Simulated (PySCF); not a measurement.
Order these species by their calculated properties.

Species are written as SMILES; each is one conformer at its optimised geometry, gas phase, non-relativistic unless stated; the electronic structure was computed with PySCF and density fitting.

The conformers computed, where there is a choice (atom-mapped SMILES and torsion angles):
- `[CH2:1]=[CH:2][CH2:3][P@:4]([CH3:5])(=[O:6])[CH2:7][CH2:8][CH3:9]`: C1–C2–C3–P4 -118°, C2–C3–P4–C5 63°, C3–P4–C7–C8 74°, P4–C7–C8–C9 172°
- `[CH3:1]/[CH:2]=[CH:3]/[P@@:4]([CH3:5])(=[O:6])[CH:7]([CH3:8])[CH3:9]`: C2–C3–P4–C5 -126°, C3–P4–C7–C8 175°
- `[CH3:1][P@@H:2](=[O:3])[C:4]([CH3:5])([CH3:6])[CH3:7]`: C1–P2–C4–C5 173°
- `[F:1][CH:2]([F:3])[O:4][C:5]12[CH2:6][C:7]([CH2:8]1)[CH2:9]2`: F1–C2–O4–C5 170°, C2–O4–C5–C6 75°
- `[CH2:1]=[C:2]([CH3:3])[CH2:4][C:5]([F:6])([Cl:7])[Cl:8]`: C1–C2–C4–C5 -99°, C2–C4–C5–F6 -67°
- `[CH2:1]=[P:2]([CH3:3])([CH3:4])[CH2:5][O:6][CH3:7]`: C1–P2–C5–O6 180°, P2–C5–O6–C7 180°
- `[NH2:1][C:2](=[O:3])[C:4]#[C:5][CH2:6][CH:7]=[O:8]`: C5–C6–C7–O8 0°, H–N1–C2–O3 0°, H–N1–C2–O3 180°
- `[CH2:1]=[CH:2][P@:3](=[O:4])([CH2:5][CH3:6])[CH2:7][CH2:8][CH3:9]`: C1–C2–P3–O4 0°, C2–P3–C5–C6 180°, C2–P3–C7–C8 -57°, P3–C7–C8–C9 -68°

The conformers of `OCP1CCCCCC1` aren't listed.

Problem. Rank by smallest rotational constant, highest first (GFN2-xTB).
A. `C=C(C)CC(F)(Cl)Cl`
B. `C(C[P@](C)(=O)CCC)=C`
C. `C=P(C)(C)COC`
D. `C/C=C/[P@@](C)(=O)C(C)C`
E. `C1[C]2CC1(C2)OC(F)F` [radical]
F. `C[P@@H](=O)C(C)(C)C`
G. `C#Cc1cpcc2ccccc12`

Solution. F (1.515 GHz), C (1.195 GHz), E (1.008 GHz), A (0.884 GHz), D (0.752 GHz), B (0.665 GHz), G (0.491 GHz).

Problem. By how much do the two ends of that ranking differ?

Solution. By 1.024 GHz, between `C[P@@H](=O)C(C)(C)C` and `C#Cc1cpcc2ccccc12`.

Problem. Rank by dipole moment, highest first (PBE0/pcSseg-1 at GFN2-xTB geometries).
A. `c12c(c(C#C)cpc2)cccc1`
B. `C[P@@H](=O)C(C)(C)C`
C. `C=C(C)CC(F)(Cl)Cl`
D. `NC(=O)C#CCC=O`
E. `C=P(C)(C)COC`

Solution. B (3.94 D), E (3.65 D), D (3.40 D), C (2.14 D), A (1.97 D).

Problem. By how much do the two ends of that ranking differ?

Solution. By 1.97 D, between `C[P@@H](=O)C(C)(C)C` and `C#Cc1cpcc2ccccc12`.

Problem. Rank by HOMO energy, highest first (PBE0/pcSseg-1 at GFN2-xTB geometries).
A. `C=CC[P@](C)(=O)CCC`
B. `C=P(C)(C)COC`
C. `C=C(C)CC(F)(Cl)Cl`
D. `C/C=C/[P@](C(C)C)(=O)C`

Solution. B (-5.16 eV), A (-7.20 eV), D (-7.33 eV), C (-7.60 eV).

Problem. Rank by HOMO–LUMO gap, lowest first (PBE0/pcSseg-1 at GFN2-xTB geometries).
A. `C[P@@H](=O)C(C)(C)C`
B. `C/C=C/[P@@](C)(=O)C(C)C`
C. `C=CC[P@](C)(=O)CCC`
D. `C#Cc1cpcc2ccccc12`
E. `C=C[P@](=O)(CC)CCC`
F. `C=P(C)(C)COC`
G. `OCP1CCCCCC1`

Solution. D (4.38 eV), F (6.29 eV), E (6.81 eV), B (7.13 eV), C (7.29 eV), G (7.42 eV), A (8.45 eV).

Problem. By how much do the two ends of that ranking differ?

Solution. By 4.07 eV, between `C[P@@H](=O)C(C)(C)C` and `C#Cc1cpcc2ccccc12`.

Run times: 10 timed runs behind this (inputs of 13 to 24 atoms) took 23 s to 3.3 min of wall time each (median 76 s), on one thread of various Arm Neoverse processors (where recorded). Some hosts were shared with other jobs.
